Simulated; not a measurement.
Consider the ligand exchange at a Zn–C bond: `C[CH](Cl)[ZnH]` + NH₃ → `[NH2][ZnH]` + `CCCl`.

Calculated with an electronic-structure code (gas phase, PBE0-D4/def2-TZVP geometries, no zero-point term in ΔE). CCSD(T)/CBS adds triple-zeta CCSD(T) − MP2 to the extrapolated MP2 energy (def2 sets, frozen cores). This one scheme is used for every species. Functionals use def2-TZVPP. B3LYP here is the variant with VWN-RPA as its local correlation; programs differ in this. Scalar relativity is left out up to krypton.

```json
{"level": "PBE-D4", "ΔE (kJ/mol)": "-41.2", "difference from CCSD(T)/CBS": "5.3"}
{"level": "r2SCAN-D4", "ΔE (kJ/mol)": "-45.8", "difference from CCSD(T)/CBS": "0.7"}
{"level": "PBE0-D4", "ΔE (kJ/mol)": "-43.3", "difference from CCSD(T)/CBS": "3.2"}
{"level": "ωB97X-V", "ΔE (kJ/mol)": "-49.2", "difference from CCSD(T)/CBS": "-2.7"}
{"level": "ωB97M-V", "ΔE (kJ/mol)": "-45.4", "difference from CCSD(T)/CBS": "1.1"}
{"level": "B2PLYP", "ΔE (kJ/mol)": "-51.0", "difference from CCSD(T)/CBS": "-4.5"}
{"level": "PBE0", "ΔE (kJ/mol)": "-46.3", "difference from CCSD(T)/CBS": "0.2"}
{"level": "B3LYP", "ΔE (kJ/mol)": "-51.1", "difference from CCSD(T)/CBS": "-4.6"}
{"level": "MP2/def2-TZVPP", "ΔE (kJ/mol)": "-48.7", "difference from CCSD(T)/CBS": "-2.2"}
{"level": "CCSD/def2-TZVPP", "ΔE (kJ/mol)": "-49.2", "difference from CCSD(T)/CBS": "-2.7"}
{"level": "CCSD(T)/def2-TZVPP", "ΔE (kJ/mol)": "-46.7", "difference from CCSD(T)/CBS": "-0.2"}
{"level": "HF/def2-QZVPP", "ΔE (kJ/mol)": "-59.4", "difference from CCSD(T)/CBS": "-12.9"}
{"level": "MP2/def2-QZVPP", "ΔE (kJ/mol)": "-49.2", "difference from CCSD(T)/CBS": "-2.7"}
{"level": "SCS-MP2/def2-QZVPP", "ΔE (kJ/mol)": "-51.6", "difference from CCSD(T)/CBS": "-5.1"}
{"level": "MP2/CBS(def2)", "ΔE (kJ/mol)": "-48.5", "difference from CCSD(T)/CBS": "-2.0"}
{"level": "CCSD/CBS(def2)", "ΔE (kJ/mol)": "-48.9", "difference from CCSD(T)/CBS": "-2.4"}
{"level": "CCSD(T)/CBS", "ΔE (kJ/mol)": "-46.5", "difference from CCSD(T)/CBS": "0"}
```

Largest T1 diagnostic among the species: 0.016.

In def2-TZVPP, CCSD(T) changes the Hartree–Fock value by +11.0 kJ/mol (the triples alone add +2.5 kJ/mol) and MP2 changes it by +8.9 kJ/mol. The D4 term adds +5.4 kJ/mol with B3LYP and +2.9 kJ/mol with PBE0; it sums over pairs of atoms, weighted by their polarisabilities, and B3LYP, whose exchange is more repulsive, gets the larger term.

CCSD(T)/CBS has its own doubt, a few kJ/mol, so smaller differences from it don't rank the levels.

Wall times of runs on species here (4 to 9 atoms): PBE-D4/def2-TZVPP single point (4 runs), 1.1 to 2.6 s each on 2 to 4 threads; r2SCAN-D4/def2-TZVPP single point (4 runs), 1.4 to 5.5 s each on 2 to 4 threads; wB97X-V/def2-TZVPP single point (4 runs), 1.9 to 8.5 s each on 2 to 4 threads; CCSD(T)/def2-QZVPP single point, 10 s on 2 threads; MP2/def2-QZVPP single point, 12 s on 2 threads; PBE0-D4/def2-TZVP vibrational analysis (3 runs), 7.5 to 66 s each on 2 threads. They ran on AMD EPYC 7R13 or Arm Neoverse V1 (where recorded). Some hosts were shared with other jobs. The program was a development build.
